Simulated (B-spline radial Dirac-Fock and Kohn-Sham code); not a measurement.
## Ra²⁺: N4-O23O23 lines in intermediate coupling

System: the Ra²⁺ ion, configuration 1s2 2s2 2p6 3s2 3p6 3d10 4s2 4p6 4d10 4f14 5s2 5p6 5d10 6s2 6p6, inside a Watson sphere of charge -2 and radius 2.2 Å (a model of the Madelung potential; inside it an electron's potential energy is raised by 13.1 eV).

The run's input, task.json:

```json
{"items": [{
  "Z": 88,
  "q": 2,
  "cfg": [[1, 0, 2], [2, 0, 2], [2, 1, 6], [3, 0, 2], [3, 1, 6], [3, 2, 10], [4, 0, 2], [4, 1, 6], [4, 2, 10], [4, 3, 14], [5, 0, 2], [5, 1, 6], [5, 2, 10], [6, 0, 2], [6, 1, 6]],
  "A": 226,
  "rrms": 5.7211,
  "watson": [-2, 2.2],
  "do": ["binding", "quiet", "double"]
}]}
```

Command: `python xray_run.py task.json out`

The computed values come from a radial B-spline solver: Dirac-Fock ΔSCF + Breit + QED. The two-hole levels come from diagonalising the Coulomb interaction among the jj configurations; intensities are independent-particle Coulomb rates. Kinetic energies are from the vacuum level. Correlation and solid-state effects are left out.

```
kinetic energy (eV)  J  leading jj holes (weight)  leading LS term (weight)
              212.5  0                O2O2 (1.00)                ³P0 (0.61)
              253.1  2                O2O3 (1.00)                ¹D2 (0.71)
              255.7  1                O2O3 (1.00)                ³P1 (1.00)
              289.4  0                O3O3 (1.00)                ¹S0 (0.61)
              294.2  2                O3O3 (1.00)                ³P2 (0.71)
```

The intensity is shared as follows: 253.1 eV 66.8 %, 294.2 eV 20.7 %, 212.5 eV 11.2 %, 255.7 eV 0.9 %, 289.4 eV 0.3 %.

The strongest line, by its leading LS label ¹D2, lies at 253.1 eV. The mean weight of the leading component is 1.00 in jj and 0.73 in LS coupling, so jj labels describe these levels better.
